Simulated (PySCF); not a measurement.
Compound: C4H7FOS.
Atom-mapped SMILES: `[CH2:1]=[CH:2][S@@:3](=[O:4])[CH2:5][CH2:6][F:7]` (hydrogens: H8, H9 on C1; H10 on C2; H11, H12 on C5; H13, H14 on C6)

Structure optimised with GFN2-xTB, isolated species.

Question: What internal coordinates does the optimisation give?

Answer: 
| bond | length (Å) | order |
| --- | --- | --- |
| C1=C2 | 1.314 | double |
| C2–S3 | 1.819 | single |
| S3=O4 | 1.461 | double |
| S3–C5 | 1.877 | single |
| C5–C6 | 1.513 | single |
| C6–F7 | 1.374 | single |
| C1–H8 | 1.080 | single |
| C1–H9 | 1.077 | single |
| C2–H10 | 1.077 | single |
| C5–H11 | 1.087 | single |
| C5–H12 | 1.087 | single |
| C6–H13 | 1.096 | single |
| C6–H14 | 1.095 | single |

Orders are formal, as drawn. A selection of angles:
| angle | degrees |
| --- | --- |
| C2–C1–H8 | 119.0 |
| C2–C1–H9 | 123.6 |
| H8–C1–H9 | 117.4 |
| C1–C2–S3 | 120.0 |
| C1–C2–H10 | 125.6 |
| S3–C2–H10 | 114.3 |
| C2–S3–O4 | 106.2 |
| C2–S3–C5 | 92.8 |
| O4–S3–C5 | 104.7 |
| S3–C5–C6 | 108.1 |
| S3–C5–H11 | 108.2 |
| S3–C5–H12 | 107.8 |
| C6–C5–H11 | 111.1 |
| C6–C5–H12 | 110.4 |
| H11–C5–H12 | 111.1 |
| C5–C6–F7 | 110.0 |
| C5–C6–H13 | 112.0 |
| C5–C6–H14 | 110.6 |
| F7–C6–H13 | 106.7 |
| F7–C6–H14 | 107.1 |
| H13–C6–H14 | 110.3 |

Dihedral angles: C1–C2–S3–O4 3° (synperiplanar); C2–S3–C5–C6 -174° (antiperiplanar); S3–C5–C6–F7 -73° (synclinal).

Of the pairs four or more bonds apart, O4···H8 is among the closest relative to their van der Waals radii: 2.42 Å, 89 % of the sum of Bondi's values. S3 (sulfinyl sulfur) is pyramidal (angles 106.2°, 104.7° and 92.8°, sum 303.7°, 0.75 Å off the plane of its three neighbours). The 2 C–C bonds span 1.314 Å (C1=C2, drawn double) to 1.513 Å (C5–C6, drawn single), a spread of 0.199 Å. The 2 C–S bonds span 1.819 Å (C2–S3, drawn single) to 1.877 Å (S3–C5, drawn single), a spread of 0.058 Å.

Point group: C1 (no symmetry element, even within 0.4 Å). Stationary, but not proved a minimum. One conformer, not necessarily the lowest.

All values are computed, not measured.

The PBE0/pcSseg-1 NMR shielding run behind this (14 atoms in its input) needed 20 s of wall time on one thread of Arm Neoverse V2, with a peak memory of 0.73 GiB. The host was shared, so the time is rough.
